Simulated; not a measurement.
Reactions of AlClH₇NSi₂, SMILES `[SiH3][N]([SiH3])[AlH][Cl]`.

Calculated with an electronic-structure code (gas phase, PBE0-D4/def2-TZVP geometries, no zero-point term in ΔE). CCSD(T)/CBS adds triple-zeta CCSD(T) − MP2 to the extrapolated MP2 energy (def2 sets, frozen cores). This one scheme is used for every species. DFT in def2-TZVPP. B3LYP here is the variant with VWN-RPA as its local correlation; programs differ in this. def2 core potentials past Kr. For Ge, In outer-core shells are correlated without core-valence functions, which leaves a few kJ/mol of doubt a bond. Scalar relativity is left out up to krypton. Each species was taken in one conformer, which may not be the lowest.

```json
{"reaction": "`[SiH3][N]([SiH3])[AlH][Cl]` + `F[SiH2]N[SiH3]` → `[SiH3][NH][AlH][Cl]` + `F[SiH2]N([SiH3])[SiH3]`", "CCSD(T)/CBS(def2) (kcal/mol)": "?"}
{"reaction": "`[SiH3][N]([SiH3])[AlH][Cl]` + `NC[SiH2]S` → `NC[SiH2]S[SiH3]` + `[SiH3][NH][AlH][Cl]`", "CCSD(T)/CBS(def2) (kcal/mol)": "-1.5"}
{"reaction": "`[SiH3][N]([SiH3])[AlH][Cl]` + H₂ → `[AlH2][N]([SiH3])[SiH3]` + HCl", "CCSD(T)/CBS(def2) (kcal/mol)": "36.5"}
{"reaction": "`[SiH3][N]([SiH3])[AlH][Cl]` + `[OH][Ge][F]` → `[F][Ge][O][SiH3]` + `[SiH3][NH][AlH][Cl]`", "CCSD(T)/CBS(def2) (kcal/mol)": "-9.6"}
{"reaction": "`[SiH3][N]([SiH3])[AlH][Cl]` + `COC(C)(C)C` → `C[O][AlH][Cl]` + `CC(C)(C)N([SiH3])[SiH3]`", "CCSD(T)/CBS(def2) (kcal/mol)": "?"}
{"reaction": "`[SiH3][N]([SiH3])[AlH][Cl]` + `C=[CH][In]([Cl])[Cl]` → `C=[CH][AlH][Cl]` + `[SiH3][N]([SiH3])[In]([Cl])[Cl]`", "CCSD(T)/CBS(def2) (kcal/mol)": "15.6"}
{"reaction": "`[SiH3][N]([SiH3])[AlH][Cl]` + H₂ → `[AlH2][Cl]` + `[SiH3]N[SiH3]`", "CCSD(T)/CBS(def2) (kcal/mol)": "22.2"}
```

Fill in the missing values. (Best estimate.)

Computed: `[SiH3][N]([SiH3])[AlH][Cl]` + `F[SiH2]N[SiH3]` → `[SiH3][NH][AlH][Cl]` + `F[SiH2]N([SiH3])[SiH3]`: +0.6 kcal/mol; `[SiH3][N]([SiH3])[AlH][Cl]` + `COC(C)(C)C` → `C[O][AlH][Cl]` + `CC(C)(C)N([SiH3])[SiH3]`: -4.1 kcal/mol.

Largest T1 diagnostic: 0.015, for `[OH][Ge][F]`.

Wall times of runs on species here (2 to 22 atoms): PBE0-D4/def2-TZVPP single point (19 runs), 0.05 to 9.5 s each on 2 to 4 threads, plus one NVIDIA H100 GPU for 5 of the runs; PBE0-D4/def2-TZVP vibrational analysis (14 runs), 0.15 s to 3.6 min each on 2 to 4 threads, plus one NVIDIA H100 GPU for 3 of the runs. They ran on various AMD EPYC, Arm Neoverse and Intel Xeon processors (where recorded). Some hosts and some GPUs were shared, and the program was a development build.
